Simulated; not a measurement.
P12+, 3 electrons, occupied as [He] 2s1. All-electron calculation, Dirac Kohn-Sham, XLYP, spin-unpolarised, spherical densities, finite nucleus; Fermi nuclear charge, rms radius 3.1889 fm. Program: a radial shooting solver on a logarithmic mesh with Libxc functionals.

Normalised radial functions P(r) = r R(r) (large component), r in bohr:

```
   r/bohr * 1s1/2, o 2s1/2 (the largest magnitude, 2.8, reaches the edge; | marks zero, & curves that meet)
 0.009666                             |  o     *
  0.01064                             |  o      *
  0.01171                             |   o      *
  0.01289                             |   o       *
  0.01419                             |   o        *
  0.01562                             |   o         *
   0.0172                             |    o         *
  0.01893                             |    o          *
    0.021                             |    o           *
  0.02312                             |     o           *
  0.02545                             |     o            *
  0.02801                             |     o             *
  0.03083                             |      o             *
  0.03394                             |      o              *
  0.03736                             |      o               *
  0.04113                             |       o               *
  0.04527                             |       o                *
  0.04983                             |       o                 *
  0.05485                             |       o                 *
  0.06038                             |       o                  *
  0.06646                             |      o                   *
  0.07375                             |      o                   *
  0.08118                             |     o                    *
  0.08936                             |     o                   *
  0.09836                             |    o                   *
   0.1083                             |   o                   *
   0.1192                             | o                   *
   0.1312                             |o                   *
   0.1444                            o|                  *
    0.159                          o  |                *
    0.175                        o    |              *
   0.1926                      o      |           *
    0.212                    o        |         *
   0.2334                   o         |       *
    0.259                 o           |     *
    0.285               o             |    *
   0.3138              o              |   *
   0.3454              o              | *
   0.3802             o               | *
   0.4185              o              |*
   0.4606               o             |*
   0.5071                o            *
   0.5582                 o           *
   0.6144                   o         *
   0.6763                     o       *
   0.7444                       o     *
    0.826                        o    *
   0.9093                          o  *
    1.001                           o *
    1.102                            o*
    1.213                            o*
    1.335                             &
    1.469                             &
```

1s1/2: eigenvalue -2652.1 eV, 0 radial nodes, <r> = 0.103 bohr, 90 % of the charge inside 0.183 bohr. 2s1/2: eigenvalue -586.46 eV, 1 radial node at r = 0.138 bohr, <r> = 0.436 bohr, 90 % of the charge inside 0.666 bohr.

Time and hardware: the run behind this took 0.05 s (wall time) on one thread (processor not recorded).
